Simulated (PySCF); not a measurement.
Ti(CH2SiMe3)2Cl2, C8H22Cl2Si2Ti (singlet state).
Geometry (PBE0-D3(BJ)/def2-SVP, Å), atoms numbered from 1 in this order:
```xyz
35
C8H22Cl2Si2Ti angstrom
Ti    -0.0482   -0.5861   -0.0093
C     -0.3382    0.0092    1.8834
Si    -2.1509    0.1925    2.4160
C     -3.2177   -1.1015    1.5598
C     -2.2543   -0.0563    4.2800
C     -2.7341    1.9194    1.9624
H      0.1724   -0.7831    2.4660
H      0.2117    0.9584    2.0202
H     -3.2559   -0.9343    0.4717
H     -4.2504   -1.0534    1.9411
H     -2.8362   -2.1199    1.7322
H     -1.9238   -1.0684    4.5624
H     -1.6205    0.6694    4.8134
H     -3.2900    0.0719    4.6342
H     -2.1595    2.6877    2.5040
H     -2.6183    2.1000    0.8831
H     -3.7973    2.0517    2.2186
C      1.8461   -0.1181   -0.4688
Si     2.2470   -0.0669   -2.3233
C      1.8352    1.6421   -2.9852
C      4.0846   -0.4149   -2.5463
C      1.2566   -1.3784   -3.2417
H      2.0738    0.8491    0.0149
H      2.4205   -0.9187    0.0377
H      0.7771    1.8894   -2.8084
H      2.0209    1.6911   -4.0700
H      2.4549    2.4147   -2.5029
H      4.6978    0.3180   -1.9989
H      4.3440   -1.4191   -2.1752
H      4.3639   -0.3654   -3.6112
H      1.4090   -2.3795   -2.8095
H      0.1774   -1.1598   -3.2146
H      1.5632   -1.4125   -4.2997
Cl    -1.3477    0.6514   -1.2908
Cl    -0.2580   -2.7766   -0.0957
```

The closed-shell ground state was solved at several levels (PySCF, density fitting, gas phase, non-relativistic).

| level | basis functions | HOMO (eV) | LUMO (eV) | gap (eV) | dipole (D) |
| --- | --- | --- | --- | --- | --- |
| PBE0/pcSseg-1 (pcSseg-2 on Ti) | 415 | -7.80 | -2.33 | 5.47 | 2.18 |
| PBE/pcSseg-1 (pcSseg-2 on Ti) | 415 | -6.48 | -3.38 | 3.10 | 1.98 |
| B3LYP/pcSseg-1 (pcSseg-2 on Ti) | 415 | -7.55 | -2.56 | 4.99 | 2.14 |

(1) Estimate the row for wB97X-D/def2-SVPD, a basis of 472 functions; the other rows only guide the guess.

(2) Over all these levels, which gives the widest orbital gap and which the narrowest?

(3) In the pcSseg-1 (pcSseg-2 on Ti) basis, how does the gap go with the fixed share of exact exchange?

(4) How far do the dipole and the HOMO energy spread over the levels?

Results:

(1) HOMO -9.62 eV, LUMO -0.59 eV, gap 9.03 eV, dipole 2.22 D.

(2) wB97X-D/def2-SVPD (range-separated hybrid) has the widest, 9.03 eV, and PBE/pcSseg-1 (pcSseg-2 on Ti) (GGA) the narrowest, 3.10 eV. Functional and basis both differ between the two, so the spread mixes both effects.

(3) PBE (0 %) 3.10 eV; B3LYP (20 %) 4.99 eV; PBE0 (25 %) 5.47 eV. Each rise in the share widens the gap here.

(4) The dipole runs from 1.98 to 2.22 D (mean 2.13 D) and the HOMO from -9.62 to -6.48 eV.

Wall time of the runs with 35 atoms in the input: B3LYP/pcSseg-1 Ti:pcSseg-2 NMR shielding, 98 s; PBE/pcSseg-1 Ti:pcSseg-2 NMR shielding, 1.8 min; PBE0/pcSseg-1 Ti:pcSseg-2 NMR shielding, 2.3 min; TDDFT wB97X-D/def2-SVPD, 3.8 min. They ran on 2 threads of AMD EPYC 9R45. The times give a sense of scale, and aren't a controlled comparison. The hosts were shared with other jobs, which can slow a run.
